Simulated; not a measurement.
Results of a calculation; reference values are marked as such.
Question: The table gives one normalised radial function P(r) = r R(r) of Lv in [Rn] 5f14 6d10 7s2 7p4 (r in bohr). Code: a radial shooting solver on a logarithmic mesh with Libxc functionals. Model: scalar-relativistic Kohn-Sham, revPBE, spin-polarised, spherical densities, finite nucleus; open shells are filled with parallel spins first (spin-orbit coupling, left out, can overturn this in heavy ions); Fermi nuclear charge, rms radius 6.12 fm (estimated from 0.836 A^(1/3) + 0.57 fm).

r,P
0.0005084,0.0000
0.0007001,0.0000
0.0009642,0.0000
0.001328,0.0001
0.001829,0.0002
0.002518,0.0004
0.003468,0.0010
0.004776,0.0022
0.006577,0.0048
0.009057,0.0105
0.01247,0.0223
0.01718,0.0452
0.02365,0.0861
0.03257,0.1489
0.04486,0.2233
0.06178,0.2656
0.08508,0.1965
0.1172,-0.0333
0.1613,-0.3030
0.2222,-0.3010
0.306,0.1142
0.4214,0.5044
0.5803,0.2625
0.7991,-0.4682
1.101,-0.9569
1.516,-0.8676
2.087,-0.4902
2.874,-0.1823
3.958,-0.0421
5.451,-0.0053
7.507,-0.0003
10.34,0.0000

Which n and l does it have? It may be an empty orbital.

Answer: n = 6, l = 2: the number of nodes gives n - l - 1 = 3, the rise at small r (about r^(l+1), flatter next to the nucleus through relativity) gives l, and the extent must fit the shell. The curve is that of 6d up; the table hardly tells the two spins apart. 6d up: eigenvalue -26.385 eV, 3 radial nodes at r = 0.113, 0.285, 0.657 bohr, <r> = 1.41 bohr, 90 % of the charge inside 2.07 bohr.

The calculation behind this needed 0.45 s on one thread (processor not recorded).
